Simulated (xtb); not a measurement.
xtb input (GFN2-xTB):

```bash
xtb mol.xyz --gfn 2 --ohess tight --chrg 1 --uhf 1
```
mol.xyz:
```
4

Sc    -0.02365265     0.01200312     0.01656598
F     -1.52018607    -0.91766160     0.07003669
F     -0.00052721     1.61510293    -0.69284212
F      1.52065717    -0.70845953     0.61848845
```

Output:

```
-----------------------------------------------------------
     |                   =====================                   |
     |                           x T B                           |
     |                   =====================                   |
     |                         S. Grimme                         |
     |          Mulliken Center for Theoretical Chemistry        |
     |                    University of Bonn                     |
      -----------------------------------------------------------

   xtb is free software: you can redistribute it and/or modify it under
   the terms of the GNU Lesser General Public License as published by
   the Free Software Foundation, either version 3 of the License, or
   (at your option) any later version.

   xtb is distributed in the hope that it will be useful,
   but WITHOUT ANY WARRANTY; without even the implied warranty of
   MERCHANTABILITY or FITNESS FOR A PARTICULAR PURPOSE.  See the
   GNU Lesser General Public License for more details.

   Cite this work as:
   * C. Bannwarth, E. Caldeweyher, S. Ehlert, A. Hansen, P. Pracht,
     J. Seibert, S. Spicher, S. Grimme, WIREs Comput. Mol. Sci., 2020, 11,
     e01493. DOI: 10.1002/wcms.1493

   for GFN2-xTB:
   * C. Bannwarth, S. Ehlert and S. Grimme., J. Chem. Theory Comput., 2019,
     15, 1652-1671. DOI: 10.1021/acs.jctc.8b01176
   for GFN1-xTB:
   * S. Grimme, C. Bannwarth, P. Shushkov, J. Chem. Theory Comput., 2017,
     13, 1989-2009. DOI: 10.1021/acs.jctc.7b00118
   for GFN0-xTB:
   * P. Pracht, E. Caldeweyher, S. Ehlert, S. Grimme, ChemRxiv, 2019, preprint.
     DOI: 10.26434/chemrxiv.8326202.v1
   for GFN-FF:
   * S. Spicher and S. Grimme, Angew. Chem. Int. Ed., 2020, 59, 15665-15673.
     DOI: 10.1002/anie.202004239

   for ALPB and GBSA implicit solvation:
   * S. Ehlert, M. Stahn, S. Spicher, S. Grimme, J. Chem. Theory Comput.,
     2021, 17, 4250-4261. DOI: 10.1021/acs.jctc.1c00471

   for ddCOSMO and CPCM-X implicit solvation:
   * M. Stahn, S. Ehlert, S. Grimme, J. Phys. Chem. A,
     2023, XX, XXXX-XXXX. DOI: 10.1021/acs.jpca.3c04382

   for DFT-D4:
   * E. Caldeweyher, C. Bannwarth and S. Grimme, J. Chem. Phys., 2017,
     147, 034112. DOI: 10.1063/1.4993215
   * E. Caldeweyher, S. Ehlert, A. Hansen, H. Neugebauer, S. Spicher,
     C. Bannwarth and S. Grimme, J. Chem. Phys., 2019, 150, 154122.
     DOI: 10.1063/1.5090222
   * E. Caldeweyher, J.-M. Mewes, S. Ehlert and S. Grimme, Phys. Chem. Chem. Phys.
     2020, 22, 8499-8512. DOI: 10.1039/D0CP00502A

   for sTDA-xTB:
   * S. Grimme and C. Bannwarth, J. Chem. Phys., 2016, 145, 054103.
     DOI: 10.1063/1.4959605

   in the mass-spec context:
   * V. Asgeirsson, C. Bauer and S. Grimme, Chem. Sci., 2017, 8, 4879.
[...]
                xx          xy          yy          xz          yz          zz
 q only:       -0.689      -0.176      -0.424      -0.393       0.801       1.112
  q+dip:       -0.996      -0.254      -0.610      -0.567       1.155       1.605
   full:       -2.863      -0.728      -1.754      -1.630       3.322       4.618

           -------------------------------------------------
          |                Geometry Summary                 |
           -------------------------------------------------

      molecular mass/u    :      101.9511178
   center of mass at/Å    :       -0.0064992       0.0000712       0.0033659
  moments of inertia/u·Å² :        0.9313502E+02   0.9376358E+02   0.1868985E+03
rotational constants/cm⁻¹ :        0.1810021E+00   0.1797887E+00   0.9019674E-01

 * 3 selected distances

     #   Z          #   Z                                           value/Å
     1  21 Sc       2   9 F                                       1.8107817
     1  21 Sc       3   9 F                                       1.8105688 (min)
     1  21 Sc       4   9 F                                       1.8112214 (max)

 * 1 distinct bonds (by element types)

   Z      Z             #   av. dist./Å        max./Å        min./Å
   9 F   21 Sc          3     1.8108573     1.8112214     1.8105688

           -------------------------------------------------
          |               Frequency Printout                |
           -------------------------------------------------
 projected vibrational frequencies (cm⁻¹)
eigval :       -0.00    -0.00    -0.00     0.00     0.00     0.00
eigval :       67.53    81.51    81.91   415.28   484.29   485.18
 reduced masses (amu)
   1: 21.84   2: 25.97   3: 24.66   4: 25.92   5: 23.34   6: 26.61   7: 33.51   8: 23.37
   9: 23.34  10: 19.00  11: 29.14  12: 29.17
 IR intensities (km·mol⁻¹)
   1:  2.51   2:  5.86   3:  4.83   4:  5.44   5:  3.42   6:  6.17   7:101.91   8: 29.32
   9: 28.90  10:  0.01  11:  1.35  12:  1.36
 Raman intensities (Ä⁴*amu⁻¹)
   1:  0.00   2:  0.00   3:  0.00   4:  0.00   5:  0.00   6:  0.00   7:  0.00   8:  0.00
   9:  0.00  10:  0.00  11:  0.00  12:  0.00
 output can be read by thermo (or use thermo option).
 writing <g98.out> molden fake output.
 recommended (thermochemical) frequency scaling factor: 1.0
           -------------------------------------------------
          |             Thermodynamic Functions             |
           -------------------------------------------------

d3h symmetry found (for desy threshold:  0.10E+00) used in thermo

          ...................................................
          :                      SETUP                      :
          :.................................................:
          :  # frequencies                           6      :
          :  # imaginary freq.                       0      :
          :  linear?                             false      :
          :  only rotor calc.                    false      :
Note: The following floating-point exceptions are signalling: IEEE_DENORMAL
normal termination of xtb
          :  symmetry                              d3h      :
          :  rotational number                       6      :
          :  scaling factor                  1.0000000      :
          :  rotor cutoff                   50.0000000 cm⁻¹ :
          :  imag. cutoff                  -20.0000000 cm⁻¹ :
          :.................................................:

    mode    ω/cm⁻¹     T·S(HO)/kcal·mol⁻¹    T·S(FR)/kcal·mol⁻¹   T·S(vib)
   ------------------------------------------------------------------------
       1     67.53    -1.25940 ( 76.89%)    -0.96692 ( 23.11%)    -1.19182
       2     81.51    -1.14914 ( 87.60%)    -0.91129 ( 12.40%)    -1.11964
       3     81.91    -1.14625 ( 87.81%)    -0.90983 ( 12.19%)    -1.11743
   ------------------------------------------------------------------------

   temp. (K)  partition function   enthalpy   heat capacity  entropy
                                   cal/mol     cal/K/mol   cal/K/mol   J/K/mol
 298.15  VIB   47.9                 1948.614      9.434     13.804
         ROT  0.163E+05              888.752      2.981     22.251
         INT  0.780E+06             2837.366     12.415     36.055
         TR   0.996E+27             1481.254      4.968     39.758
         TOT                        4318.6200    17.3834    75.8126   317.2001

       T/K    H(0)-H(T)+PV         H(T)/Eh          T*S/Eh         G(T)/Eh
   ------------------------------------------------------------------------
    298.15    0.688216E-02    0.105630E-01    0.360210E-01   -0.254580E-01
   ------------------------------------------------------------------------

         :::::::::::::::::::::::::::::::::::::::::::::::::::::
         ::                  THERMODYNAMIC                  ::
         :::::::::::::::::::::::::::::::::::::::::::::::::::::
         :: total free energy         -14.821807874080 Eh   ::
         ::.................................................::
         :: total energy              -14.796349844286 Eh   ::
         :: zero point energy           0.003680840353 Eh   ::
         :: G(RRHO) w/o ZPVE           -0.029138870147 Eh   ::
         :: G(RRHO) contrib.           -0.025458029794 Eh   ::
         :::::::::::::::::::::::::::::::::::::::::::::::::::::

optimized geometry written to: xtbopt.xyz

           -------------------------------------------------
          | TOTAL ENERGY              -14.796349844286 Eh   |
          | TOTAL ENTHALPY            -14.785786844830 Eh   |
          | TOTAL FREE ENERGY         -14.821807874080 Eh   |
          | GRADIENT NORM               0.000173570929 Eh/α |
          | HOMO-LUMO GAP               4.426648601721 eV   |
           -------------------------------------------------

------------------------------------------------------------------------
------------------------------------------------------------------------
 total:
 SCF:
 ANC optimizer:
 analytical hessian:
```
